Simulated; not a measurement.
Values are calculated unless marked as measured or tabulated.
All-electron atom: Np XLII in [Kr] 4d10 4f6 (the NIST ground configuration).

Code: a radial shooting solver on a logarithmic mesh with Libxc functionals. Model: scalar-relativistic Kohn-Sham, RPBE, spin-polarised, spherical densities, point nucleus; open shells are filled with parallel spins first (spin-orbit coupling, left out, can overturn this in heavy ions).

Energy parts (eV):
| part | energy |
|---|---|
| total | -755997.90 |
| kinetic | 899178.12 |
| electron-nucleus | -1832345.21 |
| Hartree | 188478.09 |
| exchange-correlation | -11308.90 |

Orbitals (lengths in bohr, moments of r in powers of bohr):
orbital  occ.  eigenvalue (eV)  <1/r>
1s down     1        -120889.1  125.6
1s up       1        -120889.1  125.6
2s up       1        -24034.60  29.57
2s down     1        -24034.26  29.58
2p up       3        -20159.21  24.49
2p down     3        -20158.90  24.49
3s up       1        -7300.792  10.92
3s down     1        -7291.198  10.94
3p up       3        -6225.791  9.502
3p down     3        -6215.531  9.515
3d up       5        -5320.050  8.801
3d down     5        -5312.174  8.813
4s up       1        -2961.906  4.978
4s down     1        -2948.411  4.966
4p up       3        -2591.045  4.423
4p down     3        -2578.659  4.411
4d up       5        -2237.987  4.071
4d down     5        -2225.580  4.057
4f up       6        -1891.455  3.796
4f down     0        -1876.568  3.786

The highest occupied level is 4f up at -1891.5 eV. The density falls to 0.001 e/bohr^3 at r = 0.97 bohr. Spin moment in Bohr magnetons: 6. Summed over all electrons, <r^2> = 3.210 bohr^2, which gives a Langevin (diamagnetic) susceptibility term of -2.54 x 10^-6 cm^3/mol.

Cost: the calculation behind this took 0.19 s of wall time on one thread (processor not recorded).
